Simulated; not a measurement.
Nudged elastic band run: ClFGeH₄

Input:

```yaml
crystal:
  periodic: [false, false, false]
  atoms:
    - { symbol: Ge, position_ang: [0.559047, -0.061299, -0.050345] }
    - { symbol: Cl, position_ang: [0.750414, 0.008103, 2.086221] }
    - { symbol: H, position_ang: [1.934144, 0.071593, -0.678259] }
    - { symbol: F, position_ang: [-0.346286, 1.323679, -0.509945] }
    - { symbol: H, position_ang: [-0.250923, -1.282621, -0.441714] }
    - { symbol: H, position_ang: [-3.11371, 0.168538, 1.034941] }
    - { symbol: H, position_ang: [-2.845087, -0.111492, 1.673901] }
basis:
  gaussian: { orbitals: def2-SVP }
hamiltonian:
  xc: hf
neb:
  order_check: false
  images: 3
  f_tol: 0.05
  max_iterations: 60
  climbing: true
  final_atoms:
    - { symbol: Ge, position_ang: [-0.21368142, 0.25951411, -0.54149593] }
    - { symbol: Cl, position_ang: [-0.5577591, -0.93016218, 3.00112366] }
    - { symbol: H, position_ang: [0.98181182, 0.86861281, 0.18366778] }
    - { symbol: F, position_ang: [-0.13835425, 0.84873845, -2.17004739] }
    - { symbol: H, position_ang: [-0.14335649, -1.26093018, -0.63876451] }
    - { symbol: H, position_ang: [-1.54849293, 0.7493891, 0.01580228] }
    - { symbol: H, position_ang: [-1.69256864, -0.4186611, 3.26451411] }
  initial_path:
    images:
      - { positions_ang: [[0.559047, -0.061299, -0.050345], [0.750414, 0.008103, 2.086221], [1.934144, 0.071593, -0.678259], [-0.346286, 1.323679, -0.509945], [-0.250923, -1.282621, -0.441714], [-3.11371, 0.168538, 1.034941], [-2.845087, -0.111492, 1.673901]] }
      - { positions_ang: [[0.28400553, -0.02923216, -0.0203573], [0.3536684, 0.00156758, 2.3326563], [1.70742685, 0.04028843, -0.5775549], [-0.56075458, 1.34830915, -0.53577707], [-0.47865537, -1.27264779, -0.48336165], [-2.43590322, 0.08484903, 0.79609951], [-2.18218862, -0.05663323, 1.60309511]] }
      - { positions_ang: [[0.00896406, 0.00283468, 0.0096304], [-0.04307719, -0.00496783, 2.57909159], [1.4807097, 0.00898385, -0.47685079], [-0.77522315, 1.3729393, -0.56160914], [-0.70638773, -1.26267459, -0.5250093], [-1.75809644, 0.00116007, 0.55725801], [-1.51929024, -0.00177447, 1.53228923]] }
      - { positions_ang: [[-0.10235868, 0.13117439, -0.26593276], [-0.30041814, -0.46756501, 2.79010763], [1.23126076, 0.43879833, -0.14659151], [-0.4567887, 1.11083887, -1.36582827], [-0.42487211, -1.26180239, -0.5818869], [-1.65329469, 0.37527458, 0.28653015], [-1.60592944, -0.21021779, 2.39840167]] }
      - { positions_ang: [[-0.21368142, 0.25951411, -0.54149593], [-0.5577591, -0.93016218, 3.00112366], [0.98181182, 0.86861281, 0.18366778], [-0.13835425, 0.84873845, -2.17004739], [-0.14335649, -1.26093018, -0.63876451], [-1.54849293, 0.7493891, 0.01580228], [-1.69256864, -0.4186611, 3.26451411]] }
```

Command:

```bash
$ dft run input.yaml --threads 1 --pin off --max-ram 2048MiB --backend cpu --events-out ev --progress --plain --runs-dir out
```

Output, in part (warnings, iteration lines, the closing report on the highest movable image, with atoms numbered from 0):

```
NEB end point (image 0): max|allowed force component| = 2.677e-2 eV/Å (the criterion of neb.relax_end_points is 1.000e-2)
NEB end point (image 4): max|allowed force component| = 2.114e-2 eV/Å (the criterion of neb.relax_end_points is 1.000e-2)
NEB iter   1: max|band force component| = 9.423e0 eV/Å  barrier→ = 3.4583 eV  barrier← = 3.0695 eV  Δτ_max = 0.2000 Å  (170 SCF iters)
NEB iter   2: max|band force component| = 3.618e0 eV/Å  barrier→ = 2.3474 eV  barrier← = 1.9586 eV  Δτ_max = 0.1970 Å  (97 SCF iters)
NEB iter   3: max|band force component| = 1.920e0 eV/Å  barrier→ = 2.7704 eV  barrier← = 2.3816 eV  Δτ_max = 0.2000 Å  (98 SCF iters)
NEB iter   4: max|band force component| = 1.107e0 eV/Å  barrier→ = 2.8178 eV  barrier← = 2.4290 eV  Δτ_max = 0.2000 Å  (100 SCF iters)
NEB iter   5: max|band force component| = 1.477e0 eV/Å  barrier→ = 2.7611 eV  barrier← = 2.3723 eV  Δτ_max = 0.1015 Å  (98 SCF iters)
NEB iter   6: max|band force component| = 5.171e-1 eV/Å  barrier→ = 2.6623 eV  barrier← = 2.2735 eV  Δτ_max = 0.2000 Å  (102 SCF iters)
NEB iter   7: max|band force component| = 6.676e-1 eV/Å  barrier→ = 2.4167 eV  barrier← = 2.0279 eV  Δτ_max = 0.1000 Å  (96 SCF iters)
NEB iter   8: max|band force component| = 9.442e-1 eV/Å  barrier→ = 2.2441 eV  barrier← = 1.8553 eV  Δτ_max = 0.0500 Å  (100 SCF iters)
NEB iter   9: max|band force component| = 8.312e-1 eV/Å  barrier→ = 2.1288 eV  barrier← = 1.7400 eV  Δτ_max = 0.0502 Å  (103 SCF iters)
NEB iter  10: max|band force component| = 9.347e-1 eV/Å  barrier→ = 2.0065 eV  barrier← = 1.6177 eV  CI = image 2  Δτ_max = 0.1002 Å  (100 SCF iters)
NEB iter  11: max|band force component| = 1.039e0 eV/Å  barrier→ = 2.1307 eV  barrier← = 1.7419 eV  CI = image 2  Δτ_max = 0.1587 Å  (100 SCF iters)
NEB iter  12: max|band force component| = 1.562e0 eV/Å  barrier→ = 2.4161 eV  barrier← = 2.0273 eV  CI = image 2  Δτ_max = 0.1157 Å  (101 SCF iters)
NEB iter  13: max|band force component| = 1.095e0 eV/Å  barrier→ = 2.5779 eV  barrier← = 2.1891 eV  CI = image 2  Δτ_max = 0.2000 Å  (99 SCF iters)
NEB iter  14: max|band force component| = 1.366e0 eV/Å  barrier→ = 2.6757 eV  barrier← = 2.2869 eV  CI = image 2  Δτ_max = 0.0994 Å  (98 SCF iters)
NEB iter  15: max|band force component| = 5.293e-1 eV/Å  barrier→ = 2.5996 eV  barrier← = 2.2108 eV  CI = image 2  Δτ_max = 0.1155 Å  (100 SCF iters)
NEB iter  16: max|band force component| = 4.215e-1 eV/Å  barrier→ = 2.5883 eV  barrier← = 2.1995 eV  CI = image 2  Δτ_max = 0.0673 Å  (101 SCF iters)
NEB iter  17: max|band force component| = 4.276e-1 eV/Å  barrier→ = 2.5850 eV  barrier← = 2.1962 eV  CI = image 2  Δτ_max = 0.0319 Å  (101 SCF iters)
NEB iter  18: max|band force component| = 3.512e-1 eV/Å  barrier→ = 2.5803 eV  barrier← = 2.1915 eV  CI = image 2  Δτ_max = 0.0339 Å  (94 SCF iters)
NEB iter  19: max|band force component| = 2.704e-1 eV/Å  barrier→ = 2.5720 eV  barrier← = 2.1832 eV  CI = image 2  Δτ_max = 0.0338 Å  (95 SCF iters)
NEB iter  20: max|band force component| = 1.559e-1 eV/Å  barrier→ = 2.5693 eV  barrier← = 2.1805 eV  CI = image 2  Δτ_max = 0.0338 Å  (103 SCF iters)
NEB iter  21: max|band force component| = 1.046e-1 eV/Å  barrier→ = 2.5688 eV  barrier← = 2.1800 eV  CI = image 2  Δτ_max = 0.0338 Å  (93 SCF iters)
NEB iter  22: max|band force component| = 6.065e-2 eV/Å  barrier→ = 2.5686 eV  barrier← = 2.1798 eV  CI = image 2  Δτ_max = 0.0338 Å  (87 SCF iters)
NEB iter  23: max|band force component| = 5.063e-2 eV/Å  barrier→ = 2.5685 eV  barrier← = 2.1797 eV  CI = image 2  Δτ_max = 0.0338 Å  (81 SCF iters)
NEB iter  24: max|band force component| = 3.097e-2 eV/Å  barrier→ = 2.5685 eV  barrier← = 2.1797 eV  CI = image 2  Δτ_max = 0.0000 Å  (185 SCF iters)
Total energy: -71731.66099444 eV, -2636.0899200794 hartree
Atom 0 at    -0.220317    -0.028522    -0.077198 Å, force    -0.004534    -0.001401     0.004259 eV/Å
Atom 1 at    -0.098814    -0.865057     2.432098 Å, force     0.000636     0.002039    -0.000723 eV/Å
Atom 2 at     1.107037     0.637715     0.151758 Å, force    -0.001046     0.003336     0.000184 eV/Å
Atom 3 at    -0.923251     0.904454    -1.363360 Å, force     0.002860     0.000222     0.000899 eV/Å
Atom 4 at    -0.538220    -1.445866    -0.461631 Å, force    -0.001726    -0.003041    -0.002587 eV/Å
Atom 5 at    -1.496390     0.694110     0.884391 Å, force     0.003123     0.000741    -0.000640 eV/Å
Atom 6 at    -1.142445     0.219668     1.548742 Å, force     0.000688    -0.001896    -0.001391 eV/Å
Dipole moment:     0.017627     0.103139    -0.393458 e Å
```

The forces met the threshold. Neighbouring images differ by up to 2.4 eV, so the band resolves the path poorly. Another band between the same ends (9 images) ends at a top of the same energy, where a vibrational analysis finds 1 clearly imaginary mode. So few images can step over the top or miss a turn of the path. The orbitals stay closed-shell, which can raise the energy where a bond breaks towards radicals; this wasn't checked here.

Final band (atoms are numbered from 1 in the order of the input):

```tsv
image	path coordinate (Å)	energy (kJ/mol)	Ge1–Cl2 (Å)	H6–H7 (Å)	Ge1–H6 (Å)
0	0.00	0.0	2.15	0.75	3.84
1	2.05	17.0	2.16	0.74	3.21
2	4.10	247.8	2.65	0.89	1.75
3	5.35	51.1	3.38	2.02	1.53
4	6.61	37.5	3.75	3.46	1.53
```

The run took 2.1 min on 1 thread of Intel(R) Xeon(R) 6975P-C (Granite Rapids), with other jobs on the host, peak memory 0.18 GiB.
